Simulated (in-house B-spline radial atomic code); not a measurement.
The numbers below are computed, except where a source is named.
**Extrapolating the RPA correlation energy in partial waves: Cf VI (Cf5+)**

All-electron RPA on r2SCAN orbitals from an all-electron radial atomic-structure program (B-spline basis), scalar-relativistic (spin-free one-electron X2C), finite nucleus, configuration [Rn] 5f7, highest spin. Without the two-electron picture change, the correlation of inner shells comes somewhat too large for so heavy an element. With empty states up to angular momentum L the sums are:

| L | E_c(L) (hartree) |
| --- | --- |
| 5 | -7.369873 |
| 6 | -7.901069 |
| 7 | -8.187962 |
| 8 | -8.352809 |
| 9 | -8.450398 |

For large l each further wave adds A/(l + 1/2)⁴, because the basis must build the cusp where two electrons meet.

Q: Estimate the limit from L = 8 and L = 9.

A: Wave 9 adds -0.097589, against a sum of (l + 1/2)⁻⁴ of 1.22774e-04, so A = -794.87. The sum over l > 9 is ζ(4, 10.5) = 3.3168e-04, close to 1/(3 × 10³) = 3.3333e-04. The tail is -0.263643 and the limit -8.71404 hartree.

Q: How good is the estimate?

A: A run to L = 11 sums to -8.54955 and extrapolates to -8.67974 hartree, 14.31 millihartree from the run before, so it has not settled and is itself too deep. The estimate differs from that by -34.30 millihartree, while the bare sum at L = 9 misses 229.3 millihartree (2.6 %).

Cost: 7 timed runs behind this took 5.6 to 12 s of wall time each (median 8.9 s), on one thread (processor not recorded).
